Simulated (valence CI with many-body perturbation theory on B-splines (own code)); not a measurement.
Values are calculated unless marked as measured or tabulated.
**Sensitivity of CI+MBPT for Th⁵⁹⁺**

Method: configuration interaction combined with many-body perturbation theory (CI+MBPT): three valence electrons over a frozen Dirac-Fock core [Ar] 3d10, a basis of 6 s, 6 p, 5 d, 3 f, 1 g functions for each j, with the one-electron correlation potential Σ1 (screened to all orders), the two-electron term Σ2, the three-electron term Σ3, Breit, model QED; selected single and double excitations, second order for the rest, scaled by the run's own slope (own B-spline code, finite nucleus).

The last digits are not significant, and no measured levels were compared; by estimate large intervals hold to a few tenths of a per cent, small ones and those within an open d or f shell to about a per cent.

The reference run has the lowest level (4s^2 4p1/2) J=1/2 and an ionisation energy of 4026.64 eV. Its largest variational space holds 2734 state functions.

Levels are named by their leading jj configuration (3d3/2^4 stands for four electrons in 3d with j = 3/2), which in mixed levels can hold well under half, so a name can repeat and another be missing. Letters in brackets count levels of one name in rising energy.

Changed runs:
A. highest l with Σ1, explicit Σ2 and valence Breit (higher l get mean screening factors) 3 → 2; averaging of valence orbitals over low configurations on → off
B. size limit of the variational space 10000 → 3000; second order for the rest on → off; lowest core n in screening and Σ2 1 → 4
C. correlating orbitals by l 3 3 3 2 1 → 5 2 4 4 3
D. scale of Σ2 1 → 3 (bad on purpose)

Excitation energies of the reference run in cm⁻¹, and shifts in cm⁻¹:

| Level | Reference | A | C | D |
| --- | --- | --- | --- | --- |
| (4s 4p1/2^2) J=1/2 | 1139750 | +25 | +141 | -309 |
| (4s^2 4p3/2) J=3/2 | 2262080 | -11 | -16 | +3046 |
| (4s 4p1/2 4p3/2) J=3/2 [a] | 3250140 | -27 | +150 | +11771 |
| (4s 4p1/2 4p3/2) J=5/2 | 3343860 | -5.6 | +126 | +6606 |
| (4s 4p1/2 4p3/2) J=3/2 [b] | 3468960 | +7.3 | +104 | -2639 |
| (4s 4p1/2 4p3/2) J=1/2 | 3488550 | +12 | +105 | -9343 |
| (4s^2 4d3/2) J=3/2 | 4041470 | +272 | -83 | -12765 |
| (4s^2 4d5/2) J=5/2 | 4490090 | +254 | -74 | -9077 |
| (4p1/2^2 4p3/2) J=3/2 | 4601830 | +27 | +237 | -5543 |
| (4s 4p1/2 4d3/2) J=3/2 [a] | 4941200 | +96 | +91 | +8323 |
| (4s 4p1/2 4d3/2) J=5/2 | 5028670 | +209 | +59 | +4025 |
| (4s 4p1/2 4d3/2) J=1/2 | 5167310 | +265 | +47 | -11228 |
| Ionisation energy (eV) | 4026.64 | -0.0042 | -0.00089 | +0.15 |

Run B: It gave no result: the setting left no core shell for the response of the core. The program said: "need at least one array to concatenate".

Cost: 5 timed runs behind this (1 unconverged or failed) lasted 5.9 to 23 s of wall time each (median 21 s), on one thread of Arm Neoverse V2. The hosts were shared with other jobs.
